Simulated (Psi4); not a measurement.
H₂P, charge +1, singlet, at a GFN2-xTB geometry (a state made from the parent by changing its charge); BLYP/STO-3G (Psi4).

Psi4 was given this input:
```
memory 2 GB

molecule mol {
1 1
  P     0.002989   -0.000868    0.113616
  H    -0.022211    1.044629   -0.844191
  H    -0.022621   -1.031604   -0.860048
}

set basis sto-3g
set reference rks

energy('blyp')
print_variables()
```

**Question.** Predict the main parts of the log of this Psi4 run.

**Answer.** 
```
   => Loading Basis Set <=

    Name: STO-3G
    Role: ORBITAL
    Keyword: BASIS

         ---------------------------------------------------------
                                   SCF
               by Justin Turney, Rob Parrish, Andy Simmonett
                          and Daniel G. A. Smith
                              RKS Reference
         ---------------------------------------------------------

  ==> Geometry <==

    Molecular point group: cs
    Full point group: Cs

    Geometry (in Angstrom), charge = 1, multiplicity = 1:

       Center              X                  Y                   Z               Mass
    ------------   -----------------  -----------------  -----------------  -----------------
         P           -0.059026764274    -0.000450947876     0.000000000000    30.973761998420
         H            0.899111685657     1.045046052130     0.000000000000     1.007825032230
         H            0.914973983664    -1.031186947882     0.000000000000     1.007825032230

  Running in cs symmetry.

  Rotational constants: A =      9.54377  B =      7.76004  C =      4.27998 [cm^-1]
  Rotational constants: A = 286114.91842  B = 232640.07351  C = 128310.66050 [MHz]
  Nuclear repulsion =   11.449405780953642

  Charge       = 1
  Multiplicity = 1
  Electrons    = 16
  Nalpha       = 8
  Nbeta        = 8

  ==> Algorithm <==

  SCF Algorithm Type is DF.
  DIIS enabled.
  MOM disabled.
  Fractional occupation disabled.
  Guess Type is SAD.
  Energy threshold   = 1.00e-06
  Density threshold  = 1.00e-06
  Integral threshold = 1.00e-12

  ==> Primary Basis <==

  Basis Set: STO-3G
    Blend: STO-3G
    Number of shells: 7
    Number of basis functions: 11
    Number of Cartesian functions: 11
    Spherical Harmonics?: true
    Max angular momentum: 1

  ==> DFT Potential <==

   => LibXC <=

    Version 7.1.2
    S. Lehtola, C. Steigemann, M. J. T. Oliveira, and M. A. L. Marques,  SoftwareX 7, 1–5 (2018) (10.1016/j.softx.2017.11.002)

   => Composite Functional: BLYP <=

    BLYP GGA Exchange-Correlation Functional

    P.J. Stephens et. al., J. Phys. Chem., 98, 11623-11627, 1994
    B. Miehlich et. al., Chem. Phys. Lett., 157(3), 200-206 1989

    Deriv               =              1
    GGA                 =           TRUE
    Meta                =          FALSE

    Exchange Hybrid     =          FALSE
    MP2 Hybrid          =          FALSE

   => Exchange Functionals <=

    1.0000     XC_GGA_X_B88

   => Correlation Functionals <=

[...]
   @DF-RKS iter   1:  -338.25530911692476   -2.07629e-01   2.61705e-02 DIIS/ADIIS
   @DF-RKS iter   2:  -338.26625976834771   -1.09507e-02   2.12185e-02 DIIS/ADIIS
   @DF-RKS iter   3:  -338.30235110098005   -3.60913e-02   1.54704e-03 DIIS/ADIIS
   @DF-RKS iter   4:  -338.30256750556504   -2.16405e-04   5.10908e-05 DIIS
   @DF-RKS iter   5:  -338.30256772232633   -2.16761e-07   2.08937e-06 DIIS
   @DF-RKS iter   6:  -338.30256772265915   -3.32818e-10   1.30277e-08 DIIS
  Energy and wave function converged.

  ==> Post-Iterations <==

   Electrons on quadrature grid:
      Ntotal   =   16.0000007334 ; deviation = 7.334e-07

    Orbital Energies [Eh]
    ---------------------

    Doubly Occupied:

[...]
    Virtual:

[...]
    Final Occupation by Irrep:
             Ap   App
    DOCC [     7,    1 ]
    NA   [     7,    1 ]
    NB   [     7,    1 ]

  @DF-RKS Final Energy:  -338.30256772265915

   => Energetics <=

    Nuclear Repulsion Energy =             11.4494057809536418
    One-Electron Energy =                -485.4064033427697495
    Two-Electron Energy =                 159.2068617663663872
    DFT Exchange-Correlation Energy =     -23.5524319272094615
    Empirical Dispersion Energy =           0.0000000000000000
    VV10 Nonlocal Energy =                  0.0000000000000000
    Total Energy =                       -338.3025677226591483

Computation Completed

Properties will be evaluated at   0.000000,   0.000000,   0.000000 [a0]

Properties computed using the SCF density matrix

 Multipole Moments:

 ------------------------------------------------------------------------------------
     Multipole            Electronic (a.u.)      Nuclear  (a.u.)        Total (a.u.)
 ------------------------------------------------------------------------------------

 L = 1.  Multiply by 2.5417464519 to convert [e a0] to [Debye]
 Dipole X            :         -1.2272424            1.7549588            0.5277164
 Dipole Y            :         -0.0093758            0.0134074            0.0040316
 Dipole Z            :          0.0000000            0.0000000            0.0000000
 Magnitude           :                                                    0.5277318

 ------------------------------------------------------------------------------------

  Variable Map:
  ----------------------------------------------------------------------------
[...]
  Array Variable Map:
  ----------------------------------------------------------------------------
[...]
[...]
```
